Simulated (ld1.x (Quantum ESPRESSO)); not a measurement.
Pseudopotential generation for Tm (Z = 69): TM, LDA (PZ), scalar-relativistic.

thulium (Tm), norm-conserving Troullier–Martins (Kleinman–Bylander form), made with ld1.x (Quantum ESPRESSO) 7.5 (LDA (PZ), scalar-relativistic). Core [Kr] 4d10, reference 4f13 5s2 5p6 5d0 6s2 6p0. Waves: 5s (bound): rc 1.15 bohr; 5p (bound): rc 1.30 bohr; 5d (bound, empty): rc 2.55 bohr; 4f (bound): rc 0.60 bohr. Local part: all-electron potential smoothed inside 0.75 bohr (lloc = -2). Core correction: Bessel-smoothed model core inside 0.30 bohr.

Occupied shells without a wave of their own: 6s. They enter only through the test configuration that unscreens the potential, and ld1.x also counts them in the model core charge.

All-electron outer shells of the reference configuration (LDA (PZ), scalar-relativistic, ld1.x):

```tsv
shell	level (eV)	outermost node (bohr)	outermost maximum (bohr)
4p	-325.67	0.26	0.49
4d	-171.45	0.24	0.50
5s	-53.54	0.59	1.10
5p	-27.05	0.64	1.26
6s	-4.04	1.49	3.25
4f	-3.31	–	0.49
6p	-1.17	1.84	4.67
5d	-0.95	0.72	2.12
```

Is a potential produced?

No. ld1.x (Quantum ESPRESSO) 7.5 stopped with "run_pseudo: Errors in PS-KS equation": the pseudo-atom solver did not find the valence states with the expected number of nodes, which is the usual sign of a ghost state. Before that it printed "Warning: n=2, l=0 expected 1 nodes, found 2".

Timing: the calculation behind this lasted 0.68 s of wall time on one thread (processor not recorded).
